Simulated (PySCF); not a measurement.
Input for PySCF:
```python
from pyscf import gto, scf, dft, solvent

mol = gto.Mole()
mol.atom = '''
    Cl    2.106123    0.343046    0.031921
    C     0.549177   -0.369454   -0.001528
    C    -0.549177    0.369454    0.001528
    Cl   -2.106123   -0.343046   -0.031921
    H     0.546211   -1.447747   -0.024711
    H    -0.546211    1.447747    0.024711
'''
mol.basis = '6-31g'
mol.charge = 0
mol.spin = 0
mol.verbose = 4
mol.build()

mf = dft.RKS(mol)
mf.xc = 'b3lyp'
mf = mf.PCM()
mf.with_solvent.method = 'IEF-PCM'
mf.with_solvent.eps = 8.93
mf.kernel()
```

Q: What is the computed Mulliken (on the basis functions themselves) charges in atom order (B3LYP/6-31G, IEF-PCM(dichloromethane) (PySCF))?

A: Cl1 0.08, C2 -0.32, C3 -0.32, Cl4 0.08, H5 0.24, H6 0.24

Q: What dipole moment does B3LYP/6-31G, IEF-PCM(dichloromethane) give?

A: 0.00 D

Q: Predict the HOMO-LUMO gap from B3LYP/6-31G, IEF-PCM(dichloromethane).

A: 6.70 eV

Q: Estimate the number of basis functions that B3LYP/6-31G, IEF-PCM(dichloromethane) returns for this input.

A: 48

Q: Predict the total energy from B3LYP/6-31G, IEF-PCM(dichloromethane).

A: -997.7145 Eh
